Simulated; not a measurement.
The same path of Cl2H2OSi + H2 (8 atoms, charge 0, multiplicity 1) was run twice with different band settings. Lost on the way: Si1–O2, H6–H7. Made: Si1–H7, O2–H6.

Computed with RKS revPBE-D4/def2-SVP.

Relaxed end points:

```xyz
8
Properties=species:S:1:pos:R:3
Si -0.522 0.451 -1.013
O 0.792 1.000 -0.161
Cl -0.015 -1.115 -2.278
Cl -1.998 -0.250 0.277
H -1.040 1.597 -1.805
H 0.441 -0.947 2.134
H 1.150 -1.104 2.378
H 1.191 0.370 0.468
```

```xyz
8
Properties=species:S:1:pos:R:3
Si -0.154 -0.381 -0.906
O 0.778 0.958 1.311
Cl -0.744 -1.348 -2.666
Cl -1.679 -0.759 0.488
H -0.097 1.071 -1.233
H -0.101 1.300 1.569
H 1.113 -1.045 -0.486
H 0.884 0.204 1.923
```

Common settings: movable images 7; climbing image yes; optimiser quadratic models (default); start path through a guess of the saddle point; force threshold 0.05 eV/Å; iteration limit 60; end points relaxed.

| run | spring |
| --- | --- |
| 1 | 5.0 eV/Å² |
| 2 | 2.0 to 10.0 eV/Å², energy-weighted |

Task: What does each run give, and how far can it be trusted?

Result: Run 1: converged after 32 iterations, highest image 2.126 eV above the first end. Neighbouring images differ by up to 1.7 eV, so the band resolves the path poorly. A vibrational analysis at the climbing image gives one clearly imaginary mode, 1198i cm⁻¹: a first-order saddle point.
Run 2: converged after 33 iterations, highest image 2.121 eV above the first end. The order of the stationary point at the top wasn't checked.
The orbitals stay closed-shell, which can raise the energy where a bond breaks towards radicals; this wasn't checked here.

Wall-clock times: revPBE-D4/def2-SVP vibrational analysis, 42 s; revPBE-D4/def2-SVP relaxation (2 runs, 8 atoms), 67 to 69 s each; revPBE-D4/def2-SVP path search (2 runs, 8 atoms), 5 to 5.4 min each. They ran on 2 threads of Arm Neoverse V1. Launch command: `dft run input.yaml --threads 2 --pin off --max-ram 3072MiB --backend cpu --events-out ev --progress --plain --runs-dir out`. This isn't a like-for-like benchmark. The hosts were shared, so the times are rough. The program was a development build.
